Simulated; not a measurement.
All-electron atom: Np in [Rn] 5f4 6d1 7s2.

Method: scalar-relativistic Kohn-Sham, LDA (Slater exchange, Perdew-Wang correlation), spin-polarised, spherical densities, point nucleus; open shells are filled with parallel spins first (spin-orbit coupling, left out, can overturn this in heavy ions); computed with a radial shooting solver on a logarithmic mesh with Libxc functionals.

Energy parts (hartree):
part                       energy
total                 -28753.1377
kinetic                34013.1422
electron-nucleus      -72982.3553
Hartree                10683.2062
exchange-correlation    -467.1308

Orbitals (lengths in bohr, moments of r in powers of bohr):
| orbital | occ. | eigenvalue (hartree) | <r^2> | <r> | <1/r> |
|---|---|---|---|---|---|
| 1s down | 1 | -4378.375 | 0.0002535 | 0.01342 | 125.4 |
| 1s up | 1 | -4378.375 | 0.0002535 | 0.01342 | 125.4 |
| 2s up | 1 | -822.1023 | 0.003784 | 0.05637 | 29.55 |
| 2s down | 1 | -822.1012 | 0.003784 | 0.05637 | 29.55 |
| 2p up | 3 | -680.1313 | 0.003407 | 0.05270 | 24.48 |
| 2p down | 3 | -680.1303 | 0.003407 | 0.05270 | 24.48 |
| 3s up | 1 | -208.3247 | 0.02425 | 0.1455 | 10.87 |
| 3s down | 1 | -208.3112 | 0.02425 | 0.1455 | 10.87 |
| 3p up | 3 | -169.0508 | 0.02613 | 0.1500 | 9.454 |
| 3p down | 3 | -169.0368 | 0.02613 | 0.1500 | 9.454 |
| 3d up | 5 | -135.6332 | 0.02177 | 0.1365 | 8.763 |
| 3d down | 5 | -135.6218 | 0.02177 | 0.1365 | 8.763 |
| 4s up | 1 | -53.43046 | 0.1117 | 0.3147 | 4.749 |
| 4s down | 1 | -53.41999 | 0.1117 | 0.3147 | 4.749 |
| 4p up | 3 | -40.61279 | 0.1310 | 0.3397 | 4.161 |
| 4p down | 3 | -40.60311 | 0.1310 | 0.3397 | 4.161 |
| 4d up | 5 | -27.94868 | 0.1427 | 0.3522 | 3.759 |
| 4d down | 5 | -27.93807 | 0.1427 | 0.3522 | 3.759 |
| 4f up | 7 | -14.58824 | 0.1412 | 0.3475 | 3.418 |
| 4f down | 7 | -14.57348 | 0.1411 | 0.3474 | 3.418 |
| 5s up | 1 | -11.99481 | 0.4759 | 0.6526 | 2.151 |
| 5s down | 1 | -11.94717 | 0.4746 | 0.6516 | 2.156 |
| 5p up | 3 | -8.00306 | 0.6078 | 0.7360 | 1.850 |
| 5p down | 3 | -7.94238 | 0.6056 | 0.7346 | 1.855 |
| 5d up | 5 | -3.87038 | 0.8450 | 0.8627 | 1.536 |
| 5d down | 5 | -3.79643 | 0.8414 | 0.8607 | 1.541 |
| 6s up | 1 | -1.87332 | 2.291 | 1.432 | 0.9221 |
| 6s down | 1 | -1.79242 | 2.311 | 1.438 | 0.9179 |
| 6p up | 3 | -0.91125 | 3.551 | 1.775 | 0.7291 |
| 6p down | 3 | -0.84314 | 3.628 | 1.793 | 0.7212 |
| 5f up | 4 | -0.18989 | 2.447 | 1.399 | 0.9631 |
| 7s up | 1 | -0.17280 | 17.23 | 3.905 | 0.3208 |
| 7s down | 1 | -0.15037 | 18.82 | 4.075 | 0.3066 |
| 5f down | 0 | -0.11187 | 2.670 | 1.443 | 0.9481 |
| 6d up | 1 | -0.10175 | 11.74 | 3.133 | 0.4148 |
| 6d down | 0 | -0.06722 | 14.46 | 3.441 | 0.3825 |

The highest occupied level is 6d up at -2.769 eV. The configuration is held as typed, so some empty levels lie below it. Summed over all electrons, <r^2> = 101.6 bohr^2, which gives a Langevin (diamagnetic) susceptibility term of -80.5 x 10^-6 cm^3/mol. The density falls to 0.001 e/bohr^3 at r = 5.30 bohr. For comparison, the ionisation energy in NIST's Atomic Spectra Database is 6.266 eV (measured). In exact Kohn-Sham theory the highest level is minus the ionisation energy, but local and semilocal functionals leave it too shallow, through self-interaction and a potential that decays too fast; potentials with the right tail come closer. Spin moment in Bohr magnetons: 5.

The run behind this needed 0.37 s of wall time on one thread (processor not recorded).
